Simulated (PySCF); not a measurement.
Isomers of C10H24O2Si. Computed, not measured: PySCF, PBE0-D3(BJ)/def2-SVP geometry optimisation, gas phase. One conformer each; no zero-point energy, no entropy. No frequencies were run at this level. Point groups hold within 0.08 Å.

Question: Order them by energy at this level, lowest first, and give relative energies in kcal/mol.
A. SiEt2(OiPr)2 (`CC[Si](CC)(OC(C)C)OC(C)C`)
B. `CC(C)(C)O[Si](C)(C)OC(C)(C)C` (Si(OtBu)2Me2)

Answer: B (0.0), A (8.6).

| SMILES | E (Eh) | E rel (kcal/mol) | dipole (D) | point group | A, B, C (MHz) |
| --- | --- | --- | --- | --- | --- |
| CC(C)(C)O[Si](C)(C)OC(C)(C)C | -834.36056 | 0.0 | 1.56 | C1 | 972.7, 473.4, 417.0 |
| CC[Si](CC)(OC(C)C)OC(C)C | -834.34690 | 8.6 | 0.75 | C1 | 683.3, 551.7, 423.6 |

How do the relative energies change in single points at PBE0/pcSseg-1 (no added dispersion term) on the same geometries?

```tsv
SMILES	PBE0-D3(BJ)/def2-SVP (kcal/mol)	PBE0/pcSseg-1 (kcal/mol)	shift
CC(C)(C)O[Si](C)(C)OC(C)(C)C	0.0	0.0	0.0
CC[Si](CC)(OC(C)C)OC(C)C	8.6	8.5	-0.1
```

Each column counts from its own lowest isomer. The order is unchanged; the largest shift is 0.1 kcal/mol.

Wall-clock times with 37 atoms in the input: PBE0/pcSseg-1 NMR shielding (2 runs), 66 s to 2.1 min each; PBE0-D3(BJ)/def2-SVP geometry optimisation (2 runs), 6 to 20 min each. They ran on 2 threads of AMD EPYC 7R43 or AMD EPYC 9R45. Each time covers all that its run computed. The hosts were shared with other jobs, which can slow a run.
